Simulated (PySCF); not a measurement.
Isomers of C7H14SSi side by side.

PySCF, wB97X-D/def2-SVPD, density fitting, gas phase; each molecule at its own PBE0-D3(BJ)/def2-SVP geometry, one conformer. Singlet excitations by full TDDFT with frozen cores, triplets by Tamm–Dancoff TDDFT and ionisation energies by ΔSCF, from the lowest of the holes tried. 

Torsions of the conformers computed, which needn't be the lowest (atom-mapped SMILES):
- `[CH:1]#[C:2][SiH2:3][S:4][CH2:5][C:6]([CH3:7])([CH3:8])[CH3:9]`: C2–Si3–S4–C5 59°, Si3–S4–C5–C6 -173°, S4–C5–C6–C7 -179°

The conformers of `[SiH3]S[C@@H]1CC[C@H]2C[C@@H]1C2`, `[SiH3]S[C@@H]1C[C@H]2CCC[C@H]21`, `[SiH3]S[C@H]1CC=CCCC1`, `[SiH3]S[C@@H]1CC12CCCC2`, `[SiH3]SC1=CCCCCC1` and `[SiH3]S[C@H]1C[C@H]2C[C@H](C2)C1` aren't listed.

Reference: `[SiH3]S[C@@H]1CC[C@H]2C[C@@H]1C2`, with HOMO energy -8.65 eV, LUMO energy 1.85 eV, lowest singlet excitation 5.72 eV, lowest triplet excitation 5.36 eV, mean polarisability 125.0 au and vertical ionisation energy 8.80 eV.

Changes against it:

```json
{"molecule": "[SiH3]S[C@@H]1CC12CCCC2", "Δ electronic energy (kcal/mol)": "+1.5", "Δ HOMO energy (eV)": "+0.02", "Δ LUMO energy (eV)": "-0.10", "Δ lowest singlet excitation (eV)": "+0.05", "Δ lowest triplet excitation (eV)": "+0.09", "Δ mean polarisability (au)": "-0.7", "Δ vertical ionisation energy (eV)": "-0.07"}
{"molecule": "[SiH3]SC1=CCCCCC1", "Δ electronic energy (kcal/mol)": "-4.4", "Δ HOMO energy (eV)": "+0.07", "Δ LUMO energy (eV)": "-0.47", "Δ lowest singlet excitation (eV)": "-0.22", "Δ lowest triplet excitation (eV)": "-1.42", "Δ mean polarisability (au)": "+4.8", "Δ vertical ionisation energy (eV)": "-0.22"}
{"molecule": "C#C[SiH2]SCC(C)(C)C", "Δ electronic energy (kcal/mol)": "+19.6", "Δ HOMO energy (eV)": "-0.09", "Δ LUMO energy (eV)": "-0.64", "Δ lowest singlet excitation (eV)": "-0.14", "Δ lowest triplet excitation (eV)": "-0.43", "Δ mean polarisability (au)": "+5.7", "Δ vertical ionisation energy (eV)": "+0.07"}
{"molecule": "[SiH3]S[C@H]1C[C@H]2C[C@H](C2)C1", "Δ electronic energy (kcal/mol)": "+0.3", "Δ HOMO energy (eV)": "-0.01", "Δ LUMO energy (eV)": "-0.02", "Δ lowest singlet excitation (eV)": "0.00", "Δ lowest triplet excitation (eV)": "+0.01", "Δ mean polarisability (au)": "-0.1", "Δ vertical ionisation energy (eV)": "+0.01"}
```

Rows whose labels were lost:

```csv
row,Δ electronic energy (kcal/mol),Δ HOMO energy (eV),Δ LUMO energy (eV),Δ lowest singlet excitation (eV),Δ lowest triplet excitation (eV),Δ mean polarisability (au),Δ vertical ionisation energy (eV)
P,-3.6,+0.06,-0.05,-0.08,-0.06,-0.3,-0.07
Q,-2.0,+0.03,-0.27,-0.06,-1.13,+3.7,-0.04
```

Problem. Which row belongs to which of `[SiH3]S[C@@H]1C[C@H]2CCC[C@H]21` and `[SiH3]S[C@H]1CC=CCCC1`?

Solution. P = `[SiH3]S[C@@H]1C[C@H]2CCC[C@H]21` and Q = `[SiH3]S[C@H]1CC=CCCC1`. P and Q are told apart most clearly by the lowest triplet excitation (-0.06 against -1.13 eV).

wB97X-D is run here without its empirical dispersion term; that term would change no orbital, density or response property at a fixed geometry.

Time and hardware: 7 timed runs behind this (TDDFT wB97X-D/def2-SVPD; inputs of 23 atoms) needed 2.9 to 12 min of wall time each (median 6 min), on one thread of various Arm Neoverse processors. The hosts were shared, so the times are rough.
